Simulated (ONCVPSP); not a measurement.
## Ca (Z = 20) ONCV: all-electron and pseudo phase curves

- Element: Ca (Z = 20)
- Generator: ONCVPSP 4.0.1
- Type: optimised norm-conserving Vanderbilt (ONCV)
- Functional: PBE
- Relativity: scalar-relativistic
- Frozen core: [Ne]
- Valence charge: 10
- Reference configuration: 3s2 3p6 4s1.5 4p0.5
- Partial waves: 3s+4s: rc 2.00 bohr, ncon 4, nbas 8, qcut 6.3 1/bohr, 2 projectors; 3p+4p: rc 2.00 bohr, ncon 4, nbas 8, qcut 5.5 1/bohr, 2 projectors; d scattering state at 0.42 Ha: rc 1.65 bohr, ncon 4, nbas 8, qcut 6.8 1/bohr, 2 projectors, debl 3.8 Ha
- Local potential: polynomial inside 1.25 bohr (lpopt 5, dvloc0 4 Ha)
- Core correction: Teter function, fcfact 2.25, rcfact 1.6

In the d channel the program set the typed energies aside and used 0.050, 3.850 Ha.

The phase is arctan(r·R′/R) of the radial function R(r), unwrapped; energies in Ha, scanned from -3 to 5 Ha. A pole is an energy at which the radial function vanishes at the test radius. The pseudo phase is shifted by a multiple of π to meet the all-electron one at the reference energy, and phase errors are pseudo minus all-electron; the curves can meet again beyond the range given. Levels narrower than the energy grid can be missing from the lists of poles.

| channel | radius (bohr) | reference energy (Ha) | poles, all-electron | poles, pseudo | unbroken range about the reference energy with phases within 0.05 rad | phase error 1 Ha above the reference energy (rad) |
| --- | --- | --- | --- | --- | --- | --- |
| s | 2.03 | -0.15 | -1.54, 3.82 | -1.54, 3.79 | the whole range | +0.001 |
| p | 2.03 | -0.06 | -0.74, 4.29 | -0.74, 4.25 | the whole range | -0.000 |
| d | 1.68 | 0.05 | 0.96 | 0.96 | the whole range | +0.001 |

Phases in the d channel:

```
E (Ha)  all-electron  pseudo
 -2.98         1.231   1.232
 -2.54         1.187   1.188
 -2.10         1.123   1.124
 -1.66         1.021   1.022
 -1.22         0.829   0.831
 -0.78         0.383   0.385
 -0.34        -0.518  -0.518
  0.10        -1.151  -1.151
  0.54        -1.424  -1.423
  0.98        -1.577  -1.576
  1.42        -1.696  -1.694
  1.86        -1.821  -1.819
  2.30        -2.002  -1.998
  2.74        -2.364  -2.358
  3.18        -3.180  -3.175
  3.62        -3.948  -3.948
  4.06        -4.273  -4.273
  4.50        -4.426  -4.425
  4.94        -4.514  -4.512
```

The ONCVPSP run behind this took 3.3 s on one thread (processor not recorded).
